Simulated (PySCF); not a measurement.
Predicted microwave data (PBE0/pcSseg-1 in PySCF (dipole) on a GFN2-xTB geometry, gas phase) for one isomer of C5H9FO:

| Item | Value |
| --- | --- |
| Rotational constants | A = 3478, B = 2027, C = 1442 MHz |
| Dipole components | \|μa\| = 2.97 D, \|μb\| = 0.35 D, \|μc\| = 1.29 D |
| Inertial defect | -44.13 u·Å² |
| κ | -0.43 |

Question: Which structure is it? (One computed conformer of each.)
A. `[CH3:1][CH2:2][C@@H:3]([F:4])[CH2:5][CH:6]=[O:7]` with C1–C2–C3–F4 63°, C2–C3–C5–C6 75°, C3–C5–C6–O7 2°
B. `[CH3:1][C@@:2]1([F:3])[CH2:4][CH2:5][O:6][CH2:7]1` with C1–C2–C4–C5 132°, C2–C4–C5–O6 -29°, C4–C5–O6–C7 41°, C5–O6–C7–C2 -35°
C. `[CH3:1][C@@H:2]1[CH2:3][CH2:4][C@@H:5]([F:6])[O:7]1` with C1–C2–C3–C4 -100°, C2–C3–C4–C5 -32°, C3–C4–C5–F6 -84°, C4–C5–O7–C2 -24°
D. `[CH3:1]/[C:2](=[CH:3]/[CH2:4][OH:5])[CH2:6][F:7]` with C2–C3–C4–O5 88°, C3–C4–O5–H -64°, C1–C2–C6–F7 124°

Answer: D. It is C/C(=C/CO)CF, an asymmetric top, point group C1. The candidates at the same level (rigid rotor, commonest isotopes):

```tsv
SMILES	A (MHz)	B (MHz)	C (MHz)	μa (D)	μb (D)	μc (D)	Δ (u·Å²)	point group	rotor
C/C(=C/CO)CF	3478	2027	1442	2.97	0.35	1.29	-44.13	C1	asymmetric top
C[C@@H]1CC[C@@H](F)O1	5008	2146	1832	1.71	1.88	0.77	-60.53	C1	asymmetric top
CC[C@@H](F)CC=O	3862	1745	1329	0.70	0.85	1.40	-40.33	C1	asymmetric top
C[C@@]1(F)CCOC1	4207	2243	2125	0.20	0.41	1.21	-107.64	C1	asymmetric top
```

`C[C@@]1(F)CCOC1` has C 47 % too high; `CC[C@@H](F)CC=O` has B 14 % too low; `C[C@@H]1CC[C@@H](F)O1` has A 44 % too high. No structure here is proved a minimum.

Cost: 4 timed runs behind this (PBE0/pcSseg-1 NMR shielding; inputs of 16 atoms) took 20 to 39 s of wall time each, on one thread (processor not recorded).
